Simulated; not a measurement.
Calculated with an electronic-structure code (gas phase, PBE0-D4/def2-TZVP geometries, no zero-point term in ΔE). CCSD(T)/CBS is the MP2 limit (def2-TZVPP, def2-QZVPP) plus CCSD(T) − MP2 in def2-TZVPP, frozen cores. Functionals use def2-TZVPP. One conformer a species, not always the lowest.

`C/C=C\C=O` + `c1ccoc1` → `O=Cc1ccco1` + `C=CC`  (formal exchange of groups at a C–C bond)

`C/C=C\C=O`:

Cartesian coordinates in Å:
```
C 0.295 -0.210 -1.438
C 0.211 -0.859 -0.103
C -0.116 -0.307 1.071
C -0.467 1.096 1.276
O -0.756 1.556 2.355
H -0.380 -0.710 -2.139
H 0.052 0.851 -1.427
H 1.304 -0.328 -1.846
H 0.450 -1.921 -0.098
H -0.134 -0.916 1.969
H -0.460 1.748 0.379
```

`c1ccoc1`:

Cartesian coordinates in Å:
```
C 0.337 -0.918 0.299
C -0.889 -0.206 0.462
C -0.718 0.978 -0.171
O 0.517 1.053 -0.713
C 1.147 -0.106 -0.419
H 0.580 -1.902 0.668
H -1.775 -0.533 0.981
H -1.353 1.836 -0.320
H 2.155 -0.203 -0.787
```

`O=Cc1ccco1`:

Z-matrix (Å, degrees):
```
C
C 1 1.449
O 1 1.207 2 123.8
H 1 1.109 2 114.3 3 -180.0
O 2 1.361 1 117.1 3 -180.0
C 2 1.365 1 133.1 3 -0.0
C 5 1.339 2 107.0 1 -180.0
C 6 1.414 2 106.3 1 -180.0
H 6 1.078 2 125.3 1 -0.0
H 7 1.078 5 116.2 2 -180.0
H 8 1.078 6 127.8 2 -180.0
```

`C=CC`:

Cartesian coordinates in Å:
```
C 0.040 -1.288 -0.509
C 0.495 -0.079 -0.212
C -0.286 0.983 0.482
H -0.971 -1.590 -0.255
H 0.660 -2.018 -1.016
H 1.516 0.178 -0.487
H 0.205 1.287 1.412
H -0.363 1.882 -0.138
H -1.296 0.645 0.722
```

```
   level  ΔE (kJ/mol)
BHLYP-D4         -9.1
 ωB97X-V         -8.1
```

What does CCSD(T)/CBS give? (An estimate is asked.)

The calculation gave: -6.8 kJ/mol. The listed levels differ from it by -2.3, -1.3 kJ/mol.

Largest T1 diagnostic among the species: 0.015.

Leaving LDA and LC-ωPBE aside and taking each functional with its dispersion term where it has one, the values, not all of them listed here, spread over 5.8 kJ/mol, from B97M-V to ωB97X-V. At CCSD(T), def2-SVP lies −5.6 kJ/mol from the extrapolated value and def2-TZVPP −1.6 kJ/mol. From BLYP to BHLYP (50 % exact exchange), in def2-TZVPP and without D4, ΔE moves by +4.5 kJ/mol.

CCSD(T)/CBS has its own doubt, a few kJ/mol and more with outer-core shells, so smaller differences from it don't rank the levels.

Wall times of runs on species here (9 to 11 atoms): LC-wPBE/def2-TZVPP single point (2 runs), 1.9 to 3.6 s each on 4 threads; BHLYP-D4/def2-TZVPP single point (4 runs), 1.1 to 5.5 s each on 2 to 4 threads; wB97X-V/def2-TZVPP single point (4 runs), 2.8 to 14 s each on 2 to 4 threads; B97M-V/def2-TZVPP single point (4 runs), 3.1 to 15 s each on 2 to 4 threads; MP2/def2-QZVPP single point (4 runs), 7.5 to 57 s each on 2 to 4 threads; PBE0-D4/def2-TZVP vibrational analysis (4 runs), 38 s to 4.6 min each on 2 to 4 threads. They ran on Arm Neoverse V1 or Arm Neoverse V2 (where recorded). Some hosts were shared with other jobs. The program was a development build.
